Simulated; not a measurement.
[CoH(CN)5]3- (C5HCoN5³⁻). Charge -3, multiplicity 1. Geometry PBE-D4/def2-SVP.

```xyz
12

Co   -0.112   -0.026    0.085
H    -1.289   -0.295    0.985
C     1.422    0.326   -1.087
N     2.351    0.538   -1.797
C     0.938   -0.670    1.543
N     1.559   -1.077    2.472
C    -1.420    0.559   -1.174
N    -2.264    0.916   -1.933
C    -0.117    1.711    0.875
N    -0.151    2.783    1.390
C    -0.365   -1.821   -0.507
N    -0.553   -2.944   -0.852
```

A multiply charged anion in the gas phase is held together partly by the finite basis. A triplet lies near this restricted singlet, and broken spin symmetry wasn't tried. At PBE-D4/def2-SVPD, BLYP-D4/def2-TZVPD, r2SCANh-D4/def2-TZVPD, PBE0-D4/def2-SVPD and others the highest occupied level of the charge -3 singlet lies above zero (up to 5.83 eV). The electron is either unbound and held by the finite basis, or the level is raised by self-interaction error. At PBE0-D4/def2-TZVPD a triplet of charge -3 lies 1.57 eV below the restricted singlet, each at its own geometry.

Q: Estimate the orbital energies around the gap (eV) with PBE-D4/def2-SVPD, BLYP-D4/def2-TZVPD, r2SCANh-D4/def2-TZVPD, PBE0-D4/def2-SVPD, PBE0-D4/def2-TZVPD.

A: 
| orbital | PBE-D4/def2-SVPD | BLYP-D4/def2-TZVPD | r2SCANh-D4/def2-TZVPD | PBE0-D4/def2-SVPD | PBE0-D4/def2-TZVPD |
| --- | --- | --- | --- | --- | --- |
| HOMO−5 | 4.33 | 4.30 | 3.40 | 2.93 | 2.84 |
| HOMO−4 | 4.33 | 4.30 | 3.40 | 2.93 | 2.84 |
| HOMO−3 | 5.04 | 4.99 | 4.24 | 3.73 | 3.63 |
| HOMO−2 | 5.67 | 5.61 | 4.45 | 3.89 | 3.78 |
| HOMO−1 | 5.83 | 5.77 | 4.62 | 3.89 | 3.78 |
| HOMO | 5.83 | 5.77 | 4.62 | 3.91 | 3.78 |
| LUMO | 9.38 | 9.07 | 9.66 | 9.90 | 9.47 |
| LUMO+1 | 9.79 | 9.61 | 10.27 | 10.73 | 10.02 |
| LUMO+2 | 9.99 | 9.64 | 10.27 | 10.73 | 10.02 |
| LUMO+3 | 10.27 | 9.66 | 10.28 | 10.74 | 10.18 |
| LUMO+4 | 10.27 | 9.66 | 10.30 | 11.30 | 10.71 |
| LUMO+5 | 10.67 | 10.06 | 10.70 | 11.61 | 10.76 |

Wall time of the runs with 12 atoms in the input: PBE-D4/def2-SVPD single point, 3.7 s; PBE0-D4/def2-SVPD single point, 6 s; BLYP-D4/def2-TZVPD single point, 7.5 s; PBE0-D4/def2-TZVPD single point, 16 s; r2SCANh-D4/def2-TZVPD single point, 16 s. They ran on 6 threads of Intel Xeon at 2.7 GHz. Launch command: `dft run in.yaml --threads 6 --pin off --events-out ev --progress --plain --max-ram 7833MiB`. Each time covers all that its run computed. The hosts were shared, and the program was a development build.
